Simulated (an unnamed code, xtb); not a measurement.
C4H6BNS: 6 structures ranked

6 gas-phase structures of C4H6BNS, from a drawn sample of its isomers (lower ones may exist). Each was relaxed with GFN2-xTB:

A. `Bc1ncc(C)s1`, a singlet
B. `Bc1csc(C)n1`, a singlet
C. `Bc1nc(C)cs1`, a singlet
D. `Bc1cnc(C)s1`, a singlet
E. `Bc1scnc1C`, a singlet
F. `Bc1ncsc1C`, a singlet

Question: Make a reasoned guess at their ranking by r2SCAN-D4/def2-SVP single-point energy.

Answer: Calculated order at r2SCAN-D4/def2-SVP: D (0.000), E (0.079), C (0.228), A (0.232), B (0.251), F (0.375) eV. Less than 1 kcal/mol parts C and A; A and B, so the order within those pairs means little.

Energies above the lowest of each column, in eV; the last columns are at B3LYP/def2-SVP geometries:

| structure | GFN2-xTB | HF/STO-3G | r2SCAN-D4/def2-SVP | B3LYP/def2-SVP | CCSD(T)/def2-SVP + ΔMP2/def2-TZVPP |
| --- | --- | --- | --- | --- | --- |
| D | 0.000 | 0.000 | 0.000 | 0.000 | 0.000 |
| E | 0.036 | 0.041 | 0.079 | 0.055 | 0.023 |
| C | 0.113 | 0.223 | 0.228 | 0.198 | 0.184 |
| A | 0.126 | 0.209 | 0.232 | 0.228 | 0.242 |
| B | 0.108 | 0.116 | 0.251 | 0.219 | 0.217 |
| F | 0.186 | 0.179 | 0.375 | 0.329 | 0.309 |

Every level run on D puts it lowest or level with the lowest. CCSD(T)/def2-SVP + ΔMP2/def2-TZVPP orders those it was run on as D (0.000), E (0.023), C (0.184), B (0.217), A (0.242), F (0.309) eV. Less than 1 kcal/mol parts D and E; C and B; B and A, so the order within those pairs means little. Flexible structures stand in one conformer each, not always the lowest. ΔMP2 is the change of the MP2 energy from the smaller to the larger basis.

Over these structures GFN2-xTB departs from r2SCAN-D4/def2-SVP by 0.052 eV on average once a common shift is removed. The r2SCAN-D4/def2-SVP energy: about 2.2 s on a shared host (unnamed code).

Hardware for the timed runs behind this: 2 threads of Intel Xeon Platinum 8488C (Sapphire Rapids). The machines were shared with other jobs.
